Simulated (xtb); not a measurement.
BCl2, charge +1, singlet, at a GFN2-xTB geometry (a state made from the parent by changing its charge). Base run: GFN2-xTB (xtb).

Geometry (Å):
```xyz
3

Cl     0.0000     0.0000    -1.5715
B      0.0000     0.0000     0.0000
Cl     0.0000     0.0000     1.5715
```
Charge +1, spin multiplicity 1.
All else is at xtb's defaults.
Base energy -9.89428 Eh.

Each row names what was changed in the base input (with any setting that the change needs).

| change | ΔE vs base (kJ/mol) | HOMO-LUMO gap (eV) | SCF cycles |
|---|---|---|---|
| base | 0.00 | 5.47 | 12 |
| file = coord | 0.00 | 5.47 | 12 |
| acc = 0.1 | 0.00 | 5.47 | 13 |
| acc = 0.0001 | 0.00 | 5.47 | 15 |
| etemp = 5000 | -0.59 | 5.47 | 12 |
| alpb = chcl3 | (withheld) | (withheld) | 12 |
| acc = 1000 | 0.00 | 5.47 | 9 |

### Question
What belongs in the gaps?

### Answer

- alpb = chcl3, ΔE vs base (kJ/mol): -213.4
- alpb = chcl3, HOMO-LUMO gap (eV): 5.48

ALPB and GBSA are two models with their own fitted parameters for each solvent, which aren't always the measured dielectric constant.
